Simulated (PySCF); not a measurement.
Oscillator strengths, rates and cross-sections

Compound: InEt2Br, C4H10BrIn.
SMILES: `C[CH2][In]([Br])[CH2]C`

Computed, not measured: PySCF 2.14.0, density-fitted response routines, TDDFT CAM-B3LYP/def2-SVPD, vertical, gas phase, core orbitals frozen in the response, def2 core potentials past Kr. Geometry: PBE0-D3(BJ)/def2-SVP, one conformer, isolated molecule. Spin–orbit coupling is left out.

Relations used (vacuum, state to state): A = 0.6670 f ν̃² s⁻¹ (ν̃ in cm⁻¹); τ = 1/A; f = (2/3) ΔE |μ|² in atomic units; ∫σ dE = 109.76 f Mb·eV.

The rates are for emission to S0 at the absorption energy, with no other channel.

Energies and rates of the computed singlets with f of 0.002 or more:

```tsv
state	E (eV)	A (s⁻¹)
S3	5.50	4.40×10⁶
S4	5.69	2.31×10⁷
S5	5.80	3.64×10⁸
S6	6.08	1.08×10⁸
S7	6.15	7.43×10⁷
S8	6.47	2.60×10⁸
S10	7.32	1.56×10⁸
```

Question: Which f and |μ| stand behind these rates?

Answer: f = A / (0.6670 ν̃²), and |μ| follows from f:

| state | f | \|μ\| (D) | τ | main configurations (H = HOMO, L = LUMO) |
| --- | --- | --- | --- | --- |
| S3 | 0.0034 | 0.40 | 230 ns | H-3→L (98%) |
| S4 | 0.016 | 0.87 | 43 ns | H-1→L (47%), H-2→L (44%) |
| S5 | 0.249 | 3.37 | 2.7 ns | H→L+1 (84%) |
| S6 | 0.068 | 1.71 | 9.2 ns | H-1→L+1 (36%), H→L+2 (23%), H-2→L+1 (20%) |
| S7 | 0.045 | 1.39 | 13 ns | H-2→L+1 (40%), H-1→L+1 (30%), H-1→L+2 (10%) |
| S8 | 0.143 | 2.42 | 3.9 ns | H-3→L+1 (87%) |
| S10 | 0.067 | 1.55 | 6.4 ns | H-1→L+2 (36%), H-2→L+2 (23%), H-1→L+1 (11%) |

Question: How much energy does a mole of photons resonant with S5 carry?

Answer: 5.801 eV × 96.485 = 560 kJ/mol (134 kcal/mol).

Question: By what factor does the largest A in the list exceed the smallest?

Answer: S5 has 83 times the rate of S3.

Question: Which computed singlets stay under f = 0.002?

Answer: S1 (4.63 eV, f 0.0000), S2 (5.43 eV, f 0.0001) and S9 (6.54 eV, f 0.0014).

The vertical ionisation energy (ΔSCF) is 9.06 eV, 1.74 eV above S10.

The run took 13 min wall, 11 min CPU (grids of density and orbitals included) on an AMD EPYC with one thread, no GPU (shared host), and the process peaked at 1.6 GiB of memory.
